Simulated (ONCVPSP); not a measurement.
# Logarithmic derivatives: Ra, ONCV

radium (Ra), optimised norm-conserving Vanderbilt (ONCV), made with ONCVPSP 4.0.1 (BLYP, scalar-relativistic). Core [Xe] 4f14 5d10, reference 6s2 6p6 7s1.5 (charge +0.5). Waves: 6s+7s: rc 2.80 bohr, ncon 3, nbas 7, qcut 3.7 1/bohr, 2 projectors; 6p: rc 2.65 bohr, ncon 4, nbas 9, qcut 5.5 1/bohr, 2 projectors, debl 2.7 Ha; d scattering state at 0.3 Ha: rc 2.60 bohr, ncon 4, nbas 8, qcut 4 1/bohr, local. Local part: the d channel. Core correction: Teter function, fcfact 3.75, rcfact 1.15.

In the d channel the program set the typed energies aside and used 0.050 Ha.

The phase is arctan(r·R′/R) of the radial function R(r), unwrapped; energies in Ha, scanned from -3 to 5 Ha. A pole is an energy at which the radial function vanishes at the test radius. The pseudo phase is shifted by a multiple of π to meet the all-electron one at the reference energy, and phase errors are pseudo minus all-electron; the curves can meet again beyond the range given. Levels narrower than the energy grid can be missing from the lists of poles.

Problem. For each channel, where are the poles, and over which energies does the pseudopotential scatter like the atom?

Solution.

```csv
channel,radius (bohr),reference energy (Ha),"poles, all-electron","poles, pseudo",unbroken range about the reference energy with phases within 0.05 rad,phase error 1 Ha above the reference energy (rad)
s,2.85,-0.20,"-1.26, 2.05","-1.26, 1.83, 4.15",below 2.2,-0.009
p,2.68,-0.70,"-0.25, 3.74","-0.25, 3.73",the whole range,-0.000
d,2.63,0.05,"-2.62, 1.16","1.09, 4.66",-2.6 to 1.7,-0.012
```

Phases in the d channel:

| E (Ha) | all-electron | pseudo |
| --- | --- | --- |
| -2.98 | 1.362 | -1.770 |
| -2.54 | -1.755 | -1.794 |
| -2.10 | -1.817 | -1.827 |
| -1.66 | -1.871 | -1.879 |
| -1.22 | -1.963 | -1.972 |
| -0.78 | -2.178 | -2.189 |
| -0.34 | -2.987 | -2.999 |
| 0.10 | -4.203 | -4.203 |
| 0.54 | -4.540 | -4.545 |
| 0.98 | -4.675 | -4.686 |
| 1.42 | -4.764 | -4.788 |
| 1.86 | -4.854 | -4.920 |
| 2.30 | -5.002 | -5.306 |
| 2.74 | -5.503 | -7.114 |
| 3.18 | -7.130 | -7.607 |
| 3.62 | -7.573 | -7.732 |
| 4.06 | -7.701 | -7.796 |
| 4.50 | -7.764 | -7.840 |
| 4.94 | -7.805 | -7.878 |

Timing: the ONCVPSP run behind this took 4.9 s of wall time on one thread (processor not recorded).
